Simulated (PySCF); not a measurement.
C4H2Cl3F, SMILES ClC(F)(C(Cl)=C=C)Cl.

Geometry optimised at B3LYP-D3(BJ)/def2-SVP. The structure was generated by enumeration, and PubChem lists no compound with its InChIKey, so it may never have been made. Other conformers were not sampled.

Two levels are set side by side: PBE/def2-TZVP (PySCF) and HF/def2-TZVP (PySCF). Same geometry, gas phase. Differences are taken from unrounded values.

| quantity | HF | PBE | PBE minus HF |
|---|---|---|---|
| orbital gap (eV) | 13.04 | 4.18 | -8.86 |
| highest occupied level (eV) | -10.55 | -6.67 | 3.88 |
| lowest empty level (eV) | 2.49 | -2.48 | -4.98 |
| dipole moment (D) | 2.72 | 2.37 | -0.34 |

Without exact exchange PBE keeps part of each electron's self-repulsion, which lifts occupied levels and narrows the gap. Differences between two approximate levels are no errors against the true value.

Rough cost on one machine, each run with all the roots and properties that it gave: HF against PBE about 1/6.
